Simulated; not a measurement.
Hf(vinyl)4 (C₈H₁₂Hf). The state is a singlet with charge 0. Geometry PBE0-D4/def2-SVP.

```xyz
21

Hf   -0.0016    0.0014   -0.0017
C    -1.0706    0.2275    1.9010
C    -1.4074    1.5273    1.8553
H    -1.3065   -0.3434    2.8072
H    -1.1990    2.1521    0.9640
H    -1.9080    2.0853    2.6601
C    -1.4713    0.2727   -1.6078
C    -2.2519   -0.8056   -1.4264
H    -1.6720    0.9271   -2.4646
H    -2.0994   -1.4986   -0.5749
H    -3.0921   -1.1009   -2.0717
C     0.9312   -1.9802   -0.1351
C     1.6434   -2.0087    1.0037
H     0.9134   -2.8780   -0.7647
H     1.7023   -1.1298    1.6763
H     2.2226   -2.8679    1.3725
C     1.6043    1.4875   -0.1669
C     2.0196    1.2829   -1.4281
H     2.0523    2.3088    0.4055
H     1.6071    0.4648   -2.0516
H     2.7835    1.8758   -1.9521
```

In the def2 sets Hf takes a core potential; there is no spin–orbit coupling.

Task: Estimate the orbital energies around the gap (eV) with PBE-D4/def2-SVP, PBE-D4/def2-TZVP, PBE0-D4/def2-SVP, BHLYP-D4/def2-TZVP, ωB97X-V/def2-TZVP.

Result: 
```json
{"orbital": "HOMO−5", "PBE-D4/def2-SVP": "-6.63", "PBE-D4/def2-TZVP": "-6.66", "PBE0-D4/def2-SVP": "-7.75", "BHLYP-D4/def2-TZVP": "-8.88", "ωB97X-V/def2-TZVP": "-10.14"}
{"orbital": "HOMO−4", "PBE-D4/def2-SVP": "-6.62", "PBE-D4/def2-TZVP": "-6.66", "PBE0-D4/def2-SVP": "-7.75", "BHLYP-D4/def2-TZVP": "-8.83", "ωB97X-V/def2-TZVP": "-10.14"}
{"orbital": "HOMO−3", "PBE-D4/def2-SVP": "-6.31", "PBE-D4/def2-TZVP": "-6.34", "PBE0-D4/def2-SVP": "-7.63", "BHLYP-D4/def2-TZVP": "-8.83", "ωB97X-V/def2-TZVP": "-10.09"}
{"orbital": "HOMO−2", "PBE-D4/def2-SVP": "-6.28", "PBE-D4/def2-TZVP": "-6.32", "PBE0-D4/def2-SVP": "-7.61", "BHLYP-D4/def2-TZVP": "-8.82", "ωB97X-V/def2-TZVP": "-9.95"}
{"orbital": "HOMO−1", "PBE-D4/def2-SVP": "-6.08", "PBE-D4/def2-TZVP": "-6.13", "PBE0-D4/def2-SVP": "-7.41", "BHLYP-D4/def2-TZVP": "-8.48", "ωB97X-V/def2-TZVP": "-9.78"}
{"orbital": "HOMO", "PBE-D4/def2-SVP": "-6.08", "PBE-D4/def2-TZVP": "-6.12", "PBE0-D4/def2-SVP": "-7.41", "BHLYP-D4/def2-TZVP": "-8.48", "ωB97X-V/def2-TZVP": "-9.78"}
{"orbital": "LUMO", "PBE-D4/def2-SVP": "-1.84", "PBE-D4/def2-TZVP": "-1.92", "PBE0-D4/def2-SVP": "-0.96", "BHLYP-D4/def2-TZVP": "-0.01", "ωB97X-V/def2-TZVP": "1.09"}
{"orbital": "LUMO+1", "PBE-D4/def2-SVP": "-1.78", "PBE-D4/def2-TZVP": "-1.86", "PBE0-D4/def2-SVP": "-0.83", "BHLYP-D4/def2-TZVP": "0.22", "ωB97X-V/def2-TZVP": "1.33"}
{"orbital": "LUMO+2", "PBE-D4/def2-SVP": "-1.30", "PBE-D4/def2-TZVP": "-1.42", "PBE0-D4/def2-SVP": "-0.38", "BHLYP-D4/def2-TZVP": "0.54", "ωB97X-V/def2-TZVP": "1.64"}
{"orbital": "LUMO+3", "PBE-D4/def2-SVP": "-1.30", "PBE-D4/def2-TZVP": "-1.42", "PBE0-D4/def2-SVP": "-0.37", "BHLYP-D4/def2-TZVP": "0.54", "ωB97X-V/def2-TZVP": "1.64"}
{"orbital": "LUMO+4", "PBE-D4/def2-SVP": "-0.76", "PBE-D4/def2-TZVP": "-0.83", "PBE0-D4/def2-SVP": "0.16", "BHLYP-D4/def2-TZVP": "1.21", "ωB97X-V/def2-TZVP": "2.33"}
{"orbital": "LUMO+5", "PBE-D4/def2-SVP": "0.34", "PBE-D4/def2-TZVP": "0.23", "PBE0-D4/def2-SVP": "1.14", "BHLYP-D4/def2-TZVP": "1.41", "ωB97X-V/def2-TZVP": "2.43"}
```

Wall time of the runs with 21 atoms in the input: PBE-D4/def2-SVP single point, 3.6 s; PBE0-D4/def2-SVP single point, 4.7 s; PBE-D4/def2-TZVP single point, 6 s; BHLYP-D4/def2-TZVP single point, 12 s; wB97X-V/def2-TZVP single point, 26 s. They ran on 4 threads of Arm Neoverse V2. Launch command: `dft run in.yaml --threads 4 --pin off --events-out ev --progress --plain --max-ram 4787MiB`. The times give a sense of scale, and aren't a controlled comparison. The hosts were shared with other jobs. The program was a development build.
